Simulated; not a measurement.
Lr LVII, 47 electrons, occupied as [Kr] 4d10 4f1. Method: Dirac Kohn-Sham, PBE, spin-unpolarised, spherical densities, finite nucleus; open shells fill j = l - 1/2 first; Fermi nuclear charge, rms radius 5.95 fm (estimated from 0.836 A^(1/3) + 0.57 fm); computed with a radial shooting solver on a logarithmic mesh with Libxc functionals.

Normalised radial functions P(r) = r R(r) (large component), r in bohr:

```
   r/bohr * 4p1/2, o 5s1/2 (the largest magnitude, 2.35, reaches the edge; | marks zero, & curves that meet)
 0.001179                             |*  o
 0.001717                             | * o
 0.002501                             |  * o
 0.003672                             |   *o
 0.005348                             |    &
 0.007788                             |   o   *
  0.01134                             |o        *
  0.01652                          o  |           *
  0.02426                      o      |          *
  0.03533                      o      |     *
  0.05145                       *     o
  0.07494             *               |        o
   0.1091                 *           |       o
   0.1602                     o       |          *
   0.2334                 o           |                          *
   0.3399                             |          o      *
    0.495                             |   *                o
    0.721                             *      o
    1.059                             &
```

4p1/2: eigenvalue -4532.0 eV, 2 radial nodes at r = 0.0434, 0.135 bohr, <r> = 0.247 bohr, 90 % of the charge inside 0.356 bohr. 5s1/2 (empty): eigenvalue -2627.1 eV, 4 radial nodes at r = 0.0123, 0.0523, 0.134, 0.290 bohr, <r> = 0.442 bohr, 90 % of the charge inside 0.615 bohr.

The run behind this took 0.12 s of wall time on one thread (processor not recorded).
